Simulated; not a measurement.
Vertical ionisation energy (eV) of eight silicon and germanium compounds: PBE beside PBE0, computed with an electronic-structure code for isolated molecules in the bases named; differences from unrounded values. The eight are the first of their class met in an unordered collection, after screening for sound electronic states; none was chosen by its value. Functionals give these values as differences of separate SCF runs (ΔSCF), EOM-CCSD as a root; each molecule has one DFT geometry for both levels.

```tsv
molecule	basis	PBE0	PBE	difference
C₃H₇FSi₂, SMILES F[C@H]([SiH3])[SiH2]C#C	def2-SVPD	10.00	9.55	-0.45
Si(H)2(Me)(OMe) (C2H8OSi), SMILES CO[SiH2]C	def2-SVPD	10.10	9.74	-0.35
chloro(chlorosilyloxy)silane (Cl2H4OSi2), SMILES [SiH2](O[SiH2]Cl)Cl	def2-SVPD	10.79	10.14	-0.65
C₂H₉FOSi₂, SMILES OCC[SiH2][SiH2]F	def2-SVPD	9.68	9.24	-0.45
C2H7NOSi2, SMILES [SiH3]C1=NC[SiH2]O1	def2-SVPD	9.36	9.18	-0.17
C4H8OSi, SMILES C(CC=O)(=C)[SiH3]	def2-SVPD	9.35	8.95	-0.39
C₃H₉FOSi, SMILES CC(C)(F)[SiH2]O	def2-SVPD	10.04	9.60	-0.44
C₂H₅ClSi₂, SMILES C#C[Si@@H]([SiH3])Cl	def2-SVPD	9.83	9.47	-0.36
```

PBE lies below PBE0 in 8 and above it in 0 of the eight; the mean signed difference is -0.41 and the largest -0.65 eV.
